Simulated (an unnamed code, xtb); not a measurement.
One start relaxed at several levels (xtb for GFN2-xTB, else the unnamed code in def2-SVP; the unnamed code runs restricted): bis(trichlorosilyl)methane (intended: SMILES Cl[Si](Cl)(Cl)C[Si](Cl)(Cl)Cl), torsions set: Cl1-Si2-C5-Si6 = 60 deg, Si2-C5-Si6-Cl7 = 90 deg.

```xyz
11

Cl    -1.1588     1.1137    -2.1915
Si    -1.5071     0.6231    -0.2622
Cl    -1.2682     2.2559     0.8913
Cl    -3.3902    -0.0675    -0.0855
C     -0.2378    -0.7105     0.2521
Si     1.6172    -0.2535     0.1480
Cl     2.2126     0.5434     1.9005
Cl     1.9432     1.0621    -1.3420
Cl     2.6523    -1.9499    -0.2204
H     -0.4099    -1.5936    -0.3654
H     -0.4531    -1.0229     1.2754
```
Charge 0, spin multiplicity 1.

PBE started from a stationary point reached with GFN2-xTB; PBE0 started from a stationary point reached with GFN2-xTB. Bonds are judged by distance (1.2 times the sum of covalent radii, 1.32 for bridging hydrogen, 1.5 where pieces are held stiffly; atoms across a flat four-ring of two O, N, S or halogen bridges, and doubly bridged s-block atoms, are not joined).

```csv
level,first stationary point,lowering from it (kcal/mol),final structure,point group,Cl–Si bonds (Å),C–Si bonds (Å),C–H bonds (Å),lowest mode (cm⁻¹),"rough cost (core-s, shared machine)"
GFN2-xTB,very flat minimum (lowest mode 15 cm⁻¹; its symmetry is not resolved),0.0,same bonds,C2,2.015 to 2.019,1.913,1.091,15,-
PBE,very flat minimum (lowest mode 18 cm⁻¹; its symmetry is not resolved),0.0,same bonds,C2,2.063 to 2.069,1.876,1.112,18,300 (from a pre-relaxed start)
PBE0,very flat minimum (lowest mode 19 cm⁻¹; its symmetry is not resolved),0.0,same bonds,C2,___,___,___,19,500 (from a pre-relaxed start)
```

**Question.** Estimate the withheld PBE0 entries.

**Answer.** 
- PBE0, Cl–Si bonds (Å): 2.046 to 2.052
- PBE0, C–Si bonds (Å): 1.861
- PBE0, C–H bonds (Å): 1.104
